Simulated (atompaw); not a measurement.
**What the settings do to the PAW (atompaw) potential of actinium**

Base potential:

Ac, PAW, made with atompaw 4.2.0.5 (PBE, scalar-relativistic). Core [Xe] 4f14 5d10, reference 5f0 6s2 6p6 6d1 7s1 7p0 (charge +1). Waves: 6s (bound): rc 2.15 bohr; 7s (bound): rc 3.00 bohr; 6p (bound): rc 2.35 bohr; 7p (bound, empty): rc 2.85 bohr; 6d (bound): rc 3.00 bohr; 6d channel at -0.15 Ry: rc 3.00 bohr; 5f (bound, empty): rc 3.00 bohr; 5f channel at 0.95 Ry: rc 1.80 bohr. Local part: bessel scheme, radius 2.00 bohr. Core correction: smooth core density matched at 2.25 bohr. Augmentation charge: gaussian compensation charge, radius 2.20 bohr; PAW radius 3.00 bohr; waves and projectors: custom polynom2 7 10 vanderbiltortho.

All-electron outer shells of the reference configuration (PBE, scalar-relativistic, ld1.x):

| shell | level (eV) | outermost node (bohr) | outermost maximum (bohr) |
| --- | --- | --- | --- |
| 5p | -180.95 | 0.43 | 0.75 |
| 5d | -85.94 | 0.45 | 0.86 |
| 6s | -46.37 | 0.84 | 1.45 |
| 6p | -25.87 | 0.95 | 1.75 |
| 7s | -8.67 | 1.89 | 3.57 |
| 6d | -7.45 | 1.17 | 2.55 |
| 5f | -5.60 | 0.47 | 1.25 |
| 7p | -5.14 | 2.36 | 4.71 |

Cutoffs, loose and tight: the cutoffs (Ry, on a coarse ladder) from which the occupation-weighted sum of valence levels, in a spherical-Bessel basis at the reference potential, stays within 10 and 1 mRy of its value at 400 Ry. They see the waves, projectors and local potential, not the compensation charge or the core. A dash means not determined.

A true bound ghost makes a file unfit for plane-wave use even where its test errors are small: the radial tests pick states by their node count and pass the ghost by.

| change | outcome | cutoff, loose | cutoff, tight | bound ghosts |
| --- | --- | --- | --- | --- |
| base | generated, no UPF (negative core plus compensation charge) | 18 Ry | 30 Ry | none |
| augmentation gaussian compensation charge, radius 2.16 bohr; PAW radius 3.00 bohr; waves and projectors: custom polynom2 7 10 vanderbiltortho | generated, no UPF (negative core plus compensation charge) | 18 Ry | 30 Ry | none |
| wave 5f channel at 0.95 Ry: rc 1.80 bohr becomes 5f channel at 0.01 Ry: rc 1.80 bohr | generated, no UPF (negative core plus compensation charge) | 18 Ry | 30 Ry | none |
| core correction smooth core density matched at 2.66 bohr | generated, no UPF (negative core plus compensation charge) | 18 Ry | 30 Ry | none |
| reference 5f0 6s2 6p6 6d1 7s0 7p0 | generated, no UPF (negative core plus compensation charge) | 18 Ry | 30 Ry | none |
| augmentation gaussian compensation charge, radius 2.20 bohr; PAW radius 3.00 bohr; waves and projectors: custom rrkj gramschmidtortho | generated, no UPF (negative core plus compensation charge) | 15 Ry | 25 Ry | none |
| wave 5f channel at 0.95 Ry: rc 1.80 bohr becomes 5f channel at 0.95 Ry: rc 2.38 bohr | generated, no UPF (negative core plus compensation charge) | 18 Ry | 30 Ry | none |
| local potential ultrasoft scheme with l = 4 at -0.5 Ry, radius 2.00 bohr | generated, no UPF (negative core plus compensation charge) | 18 Ry | 30 Ry | s |
| wave 6s (bound): rc 2.15 bohr becomes 6s (bound): rc 2.76 bohr | generated | 18 Ry | 35 Ry | none |
| local potential bessel scheme, radius 2.92 bohr | generated, no UPF (negative core plus compensation charge) | 18 Ry | 30 Ry | none |

**Question.** What comes out with this change to the base: augmentation besselshape compensation charge, radius 2.20 bohr; PAW radius 3.00 bohr; waves and projectors: custom polynom2 7 10 vanderbiltortho?

**Answer.** outcome: generated; cutoff, loose: 18 Ry; cutoff, tight: 30 Ry; bound ghosts: none.

Timing: 11 timed runs behind this took 9.3 to 13 s of wall time each (median 12 s), on one thread (processor not recorded).
